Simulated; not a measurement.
Reaction (formal exchange of groups at the Si–Si bond): `C[SiH]([SiH3])[SiH3]` + `[SbH3]` → `C[SiH]([SiH3])[SbH2]` + SiH₄

Computed with an electronic-structure code on PBE0-D4/def2-TZVP structures; ΔE is electronic, products minus reactants. CCSD(T)/CBS is the MP2 limit (def2-TZVPP, def2-QZVPP) plus CCSD(T) − MP2 in def2-TZVPP, frozen cores. This one scheme is used for every species. DFT in def2-TZVPP. def2 core potentials past Kr. For Sb outer-core shells are correlated without core-valence functions, which leaves a few kJ/mol of doubt a bond.

Task: Is it downhill or uphill in electronic energy at CCSD(T)/CBS, and by how much? (Best estimate.)

Result: The calculation gave: Downhill: ΔE = -0.43 eV.

Task: What do these levels give: LDA (SPW92), PBE-D4, B97M-V, PBE-QIDH, revPBE, r2SCAN? (An estimate is asked.)

Result: the program gave: LDA (SPW92) -0.29, PBE-D4 -0.32, B97M-V -0.22, PBE-QIDH -0.39, revPBE -0.29, r2SCAN -0.34 eV.

Largest T1 diagnostic among the species: 0.014.

Leaving LDA and LC-ωPBE aside and taking each functional with its dispersion term where it has one, the values, not all of them listed here, spread over 0.19 eV, from BHLYP-D4 to B97M-V. At CCSD(T), def2-SVP lies +0.08 eV from the extrapolated value and def2-TZVPP +0.07 eV.

Wall times of runs on species here (4 to 14 atoms): PBE-D4/def2-TZVPP single point (4 runs), 0.4 to 6 s each; PBE0-D4/def2-TZVP vibrational analysis (4 runs), 3.5 s to 5.2 min each. They ran on 2 to 4 threads of Arm Neoverse N1 (where recorded). Some hosts were shared, so the times are rough. The program was a development build.
